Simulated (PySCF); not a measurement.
C₅H₆N (SMILES c1cc[nH+]cc1), charge +1, singlet, at a GFN2-xTB geometry, with bond 9-3 at 2.0 times its length. Base run: PBE/6-31G (PySCF).

Here is a job for PySCF.
```python
from pyscf import gto, scf, dft

mol = gto.Mole()
mol.atom = '''
    C     1.415049   -0.016651    0.025400
    C     0.727510    1.192714    0.019921
    C    -0.652788    1.179944   -0.005021
    N    -1.308963    0.015402   -0.023495
    C    -0.680123   -1.164260   -0.018905
    C     0.699499   -1.209505    0.005694
    H     2.494384   -0.029351    0.044773
    H     1.256347    2.132614    0.034818
    H    -1.820443    2.997676   -0.015675
    H    -2.327549    0.027388   -0.041779
    H    -1.284983   -2.059139   -0.034914
    H     1.206275   -2.161591    0.009385
'''
mol.basis = '6-31g'
mol.charge = 1
mol.spin = 0
mol.verbose = 4
mol.build()

mf = dft.RKS(mol)
mf.xc = 'pbe'
mf.kernel()
mf.analyze()
```

Each row names what was changed in the base input (with any setting that the change needs).

```
change                                                                            ΔE vs base (µEh)  SCF cycles        outcome
--------------------------------------------------------------------------------  ----------------  ----------  -------------
base                                                                                           0.0          12      converged
conv_tol_grad = 1e-7                                                                           0.0          17      converged
level_shift = 0.3 (with mf.max_cycle = 100)                                                    0.0          13      converged
init_guess = huckel                                                                            0.0          14      converged
conv_tol = 1e-11                                                                               0.0          14      converged
level_shift = 0.5 (with mf.max_cycle = 100)                                                    0.0          23      converged
solver = newton                                                                                0.0           -      converged
diis = off (with mf.max_cycle = 100)                                                             -         100  not converged
conv_tol = 1e-6                                                                                0.2           9      converged
diis = off; damp = 0.3 (with mf.diis_start_cycle = 200; with mf.max_cycle = 150)                 -         150  not converged
conv_tol_grad = 1e-3                                                                           0.0          12      converged
conv_tol = 1e-7                                                                                0.0          10      converged
init_guess = sap                                                                               0.0          17      converged
```
